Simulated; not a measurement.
Relaxation of C5H11Si (intended: SMILES C=[C][Si](C)(C)C; flat 2D drawing taken as the geometry). Method: PBE0/def2-TZVP, unrestricted as run.

Input:
```yaml
crystal:
  periodic: [false, false, false]
  atoms:
    - { symbol: C, position_ang: [2.7386, -0.6548, 0.0] }
    - { symbol: C, position_ang: [1.0895, -1.3039, 0.0] }
    - { symbol: Si, position_ang: [-0.2972, -0.2004, 0.0] }
    - { symbol: C, position_ang: [-1.684, 0.9032, 0.0] }
    - { symbol: C, position_ang: [-1.4008, -1.5871, 0.0] }
    - { symbol: C, position_ang: [0.8064, 1.1864, 0.0] }
    - { symbol: H, position_ang: [3.5887, -1.3312, 0.0] }
    - { symbol: H, position_ang: [2.9, 0.4233, 0.0] }
    - { symbol: H, position_ang: [-2.5337, 1.5795, 0.0] }
    - { symbol: H, position_ang: [-2.4582, 0.1428, 0.0] }
    - { symbol: H, position_ang: [-1.1168, 1.8283, 0.0] }
    - { symbol: H, position_ang: [-2.0768, -2.4365, 0.0] }
    - { symbol: H, position_ang: [-2.3265, -1.0195, 0.0] }
    - { symbol: H, position_ang: [-0.5509, -2.2634, 0.0] }
    - { symbol: H, position_ang: [1.4825, 2.0359, 0.0] }
    - { symbol: H, position_ang: [0.045, 1.9616, 0.0] }
    - { symbol: H, position_ang: [1.7944, 0.7359, 0.0] }
basis:
  gaussian: { orbitals: def2-TZVP }
hamiltonian:
  xc: pbe0
magnetization:
  spin_polarized: true
  initial_magnetization: 1
relax:
  f_tol: 0.004
  max_steps: 150
  escape_saddle: false
```

Output:

```
[...]
the calculation of the forces begins
reference -13230.71873212 eV, -486.2199453020 hartree; 28, 27 occupied and 230, 231 virtual orbitals, 1652 factors
relax step 147: F+E_penalty+E_count = -13230.71869100 eV  Δ(F+E_penalty+E_count) = -1.173e-4 eV  max|allowed force component| = 8.184e-2 eV/Å  Δτ_max = 0.0271 Å  (42 SCF iters, accepted)
these checks for a lower state are left out or cut short: starts, cluster_reference, orbital_swaps, neighbouring_geometries, increment
integrals: 0.20 GiB planned
1652 factors; their error is unknown
mean field: 2.27 GiB planned
mean field evaluation 1344: about -13230.7124 eV, gradient 7.0e-3 eV
mean field -13230.71881603 eV, -486.2199483858 hartree, gradient 9.5e-6 eV, S^2 0.754649; 0 other end points of the search recorded, 0 dependent functions left out
the calculation of the forces begins
reference -13230.71885709 eV, -486.2199498948 hartree; 28, 27 occupied and 230, 231 virtual orbitals, 1652 factors
relax step 148: F+E_penalty+E_count = -13230.71881603 eV  Δ(F+E_penalty+E_count) = -1.250e-4 eV  max|allowed force component| = 8.008e-2 eV/Å  Δτ_max = 0.0414 Å  (42 SCF iters, accepted)
these checks for a lower state are left out or cut short: starts, cluster_reference, orbital_swaps, neighbouring_geometries, increment
integrals: 0.20 GiB planned
1652 factors; their error is unknown
mean field: 2.27 GiB planned
mean field -13230.71888401 eV, -486.2199508839 hartree, gradient 8.3e-6 eV, S^2 0.754650; 0 other end points of the search recorded, 0 dependent functions left out
the calculation of the forces begins
reference -13230.71892505 eV, -486.2199523923 hartree; 28, 27 occupied and 230, 231 virtual orbitals, 1652 factors
relax step 149: F+E_penalty+E_count = -13230.71888401 eV  Δ(F+E_penalty+E_count) = -6.798e-5 eV  max|allowed force component| = 7.809e-2 eV/Å  Δτ_max = 0.0110 Å  (43 SCF iters, accepted)
these checks for a lower state are left out or cut short: starts, cluster_reference, orbital_swaps, neighbouring_geometries, increment
integrals: 0.20 GiB planned
1652 factors; their error is unknown
mean field: 2.27 GiB planned
mean field -13230.71897309 eV, -486.2199541577 hartree, gradient 8.7e-6 eV, S^2 0.754650; 0 other end points of the search recorded, 0 dependent functions left out
the calculation of the forces begins
reference -13230.71901409 eV, -486.2199556644 hartree; 28, 27 occupied and 230, 231 virtual orbitals, 1652 factors
relax step 150: F+E_penalty+E_count = -13230.71897309 eV  Δ(F+E_penalty+E_count) = -8.909e-5 eV  max|allowed force component| = 6.999e-2 eV/Å  Δτ_max = 0.0229 Å  (42 SCF iters, accepted)
Unfinished report: …
this run last wrote the structure of step 150 to last_step.txt
Error: geometry relaxation did not converge after 150 steps: max|allowed force component| = 7.00e-2 eV/Å (threshold 4.0e-3). Raise `relax.max_steps` over both its present limit and 150, loosen `relax.f_tol`, or start from a geometry closer to equilibrium. Where this run's directory can be resumed (`checkpoint.write`), a resume goes on for up to `relax.max_steps` more
```

The run did not converge; its last values are not results. Nor do they belong to the intended radical: from the flat start one methyl group left the silicon and a hydrogen moved from another methyl to the vinyl radical carbon, leaving a methyl radical beside CH2=Si(CH3)CH=CH2. The run stopped at its limit of 150 steps with max|allowed force component| = 7.00e-2 eV/Å (threshold 4.0e-3). Raising `relax.max_steps` or loosening `relax.f_tol` would only finish relaxing these fragments; for the intended radical, start from a three-dimensional geometry with tetrahedral silicon.
